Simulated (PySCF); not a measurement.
Results of a calculation; reference values are marked as such.
# CH8FGe2Si

The system: CH8FGe2Si, a small molecule (built as: Ge site whose three back bonds go to CH2SiH3, GeH3, F); neutral, doublet. The structure, one conformer, was relaxed in the gas phase by PBE0-D3(BJ)/def2-SVP. No frequency run checks that it is a minimum.

SMILES: [F][Ge]([GeH3])[CH2][SiH3]

Coordinates in Å:
```
Ge1     0.437   -1.530   -0.124
C2     -1.271   -0.708   -0.650
Si3    -1.575    0.948    0.200
Ge4     2.335    0.031   -0.030
F5      0.156   -2.028    1.541
H6     -1.275   -0.581   -1.745
H7     -2.070   -1.421   -0.388
H8     -1.470    0.794    1.681
H9     -2.927    1.491   -0.143
H10    -0.541    1.931   -0.251
H11     3.625   -0.765    0.226
H12     2.441    0.743   -1.393
H13     2.146    1.077    1.085
```

EPR values by unrestricted B3LYP, IGLO-III on C F Si, def2-TZVP-core on Ge, pcH-1 on H (-core: s and p functions uncontracted, three tight s functions added).

Predict g and the largest hyperfine couplings. Where does the spin sit?

g = 1.9896, 2.0032, 2.0225. The spin sits on Ge1 (72 %, bonded to 1 C + 1 F + 1 Ge) by Mulliken populations.
| atom | isotope | isotropic (MHz) | dipolar, principal values (MHz) |
| --- | --- | --- | --- |
| F5 | 19F | 109.2 | -122.2, -115.6, 237.8 |
| Ge1 | 73Ge | -223.6 | -55.9, 27.4, 28.5 |
| H13 | 1H | 72.9 | -2.4, 0.3, 2.1 |
| Ge4 | 73Ge | -53.9 | -13.5, 6.1, 7.3 |
| Si3 | 29Si | -38.8 | -7.9, 3.3, 4.6 |
| C2 | 13C | 27.1 | -7.9, -7.6, 15.5 |

How do the isotropic couplings move with BHandHLYP?

F5 109.2 to 136.4 MHz, Ge1 -223.6 to -242.6 MHz, H13 72.9 to 71.0 MHz, Ge4 -53.9 to -53.9 MHz.

Hyperfine couplings lack scalar relativity, which matters from Cu on.

Of two timed runs behind this (inputs of 13 atoms), the shorter took 5.9 min of wall time and the longer 6.4 min, on one thread of Intel Xeon Platinum 8259CL. The hosts were shared, so the times are rough.
